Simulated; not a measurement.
A set of 12 reactions (ligand exchange), with CCSD(T)/CBS values in kJ/mol:

```
                                                                                           reaction     ΔE
                           `[SiH3]N[SiH](Cl)Cl` + `[OH][GeH3]` → `Cl[SiH](Cl)[O][GeH3]` + `N[SiH3]`  -55.6
    `FC[SiH]([SiH3])[SiH3]` + `C[O][GeH]([OH])[Cl]` → `C[O][GeH]([Cl])[O][SiH3]` + `FC[SiH2][SiH3]`  -94.9
                                         `[NH2][Al]([Cl])[Cl]` + CH₃SH → `C[S][Al]([Cl])[Cl]` + NH₃  -13.8
                                        `O[SiH2][GeH3]` + `OC(O)=S` → `OC(=S)[O][GeH3]` + `O[SiH3]`  -21.5
`[GeH3][GeH2][GeH2][GeH2][GeH3]` + `O[SiH](F)S` → `O[SiH](F)[S][GeH3]` + `[GeH3][GeH2][GeH2][GeH3]`   -8.1
                                                  `C#[C][SnH2][CH3]` + H–F → `C#[C][SnH2][F]` + CH₄  -68.4
                                                       `N[SiH]1C=N1` + CH₃OH → `CO[SiH]1C=N1` + NH₃  -35.5
                                                      `N[SiH](S)Cl` + CH₃NH₂ → `CN[SiH](S)Cl` + NH₃   -6.8
                      `[CH3][Zn][SiH2]Cl` + `C[Si](C)(C)O` → `[CH3][Zn][O][Si](C)(C)C` + `[SiH3]Cl`  -56.6
                                                            `C=C=NB(C)C` + NH₃ → `CB(C)N` + `C=C=N`  -14.8
                                          `[NH2][Al]([Cl])[Cl]` + `BO` → `B[O][Al]([Cl])[Cl]` + NH₃  -33.0
                                                   `CO[SiH](O)Br` + CH₃NH₂ → `CN[SiH](O)Br` + CH₃OH   45.9
```

Computed with an electronic-structure code on PBE0-D4/def2-TZVP structures; ΔE is electronic, products minus reactants. CCSD(T)/CBS is the MP2 limit (def2-TZVPP, def2-QZVPP) plus CCSD(T) − MP2 in def2-TZVPP, frozen cores. This one scheme is used for every species. Functionals use def2-TZVPP. B3LYP here is the variant with VWN-RPA as its local correlation; programs differ in this. def2 core potentials past Kr. For Br, Ge, Sn outer-core shells are correlated without core-valence functions, which leaves a few kJ/mol of doubt a bond. Scalar relativity is left out up to krypton. One conformer a species, not always the lowest.

Q: Give the mean, mean absolute and largest difference (level minus CCSD(T)/CBS, kJ/mol) for: PBE-D4, r2SCAN-D4, PBE0-D4, B3LYP-D4, ωB97X-V, r2SCAN, PBE0, B3LYP, HF/def2-TZVPP, SCS-MP2/def2-TZVPP, MP2/def2-QZVPP, HF/CBS(def2), MP2/CBS(def2), CCSD/CBS(def2). (Estimate.)

A: Computed: 
```
             level  mean  mean absolute  largest
            PBE-D4   6.2            9.2     27.9
         r2SCAN-D4   1.1            4.3    -15.5
           PBE0-D4   5.0            6.6     19.9
          B3LYP-D4  -0.4            3.0    -14.3
           ωB97X-V  -0.7            3.4    -13.4
            r2SCAN   1.3            4.8    -16.5
              PBE0   5.7            7.2     21.9
             B3LYP   0.8            5.0    -20.3
     HF/def2-TZVPP  -6.9           12.6    -26.4
SCS-MP2/def2-TZVPP  -3.2            4.7    -14.4
    MP2/def2-QZVPP  -1.5            3.1     -8.5
      HF/CBS(def2)  -8.2           14.1    -29.6
     MP2/CBS(def2)  -1.0            2.9      6.1
    CCSD/CBS(def2)  -0.4            1.5     -3.7
```

The largest T1 diagnostic in the set is 0.016, for `OC(O)=S` (customary mark 0.02).

CCSD(T)/CBS is a level of theory with its own doubt, and the functionals carry their triple-zeta basis error, so these figures describe this set and don't rank the functionals.

Wall-clock times of runs on species here (2 to 19 atoms): PBE-D4/def2-TZVPP single point (41 runs), 0.2 to 24 s each on 2 to 6 threads, plus one NVIDIA H100 GPU for 5 of the runs; B3LYP-D4/def2-TZVPP single point (41 runs), 0.25 to 25 s each on 2 to 6 threads, plus one NVIDIA H100 GPU for 5 of the runs; wB97X-V/def2-TZVPP single point (41 runs), 0.4 to 26 s each on 2 to 6 threads, plus one NVIDIA H100 GPU for 5 of the runs; MP2/def2-QZVPP single point (29 runs), 4.3 to 41 s each on 2 to 6 threads, plus one NVIDIA H100 GPU for 7 of the runs; CCSD(T)/def2-QZVPP single point (10 runs), 0.75 to 87 s each on 2 to 4 threads; PBE0-D4/def2-TZVP vibrational analysis (30 runs), 1.2 s to 4.3 min each on 2 to 4 threads, plus one NVIDIA H100 GPU for 2 of the runs. They ran on various AMD EPYC, Arm Neoverse and Intel Xeon processors (where recorded). Some hosts and some GPUs were shared, so the times are rough. The program was a development build.
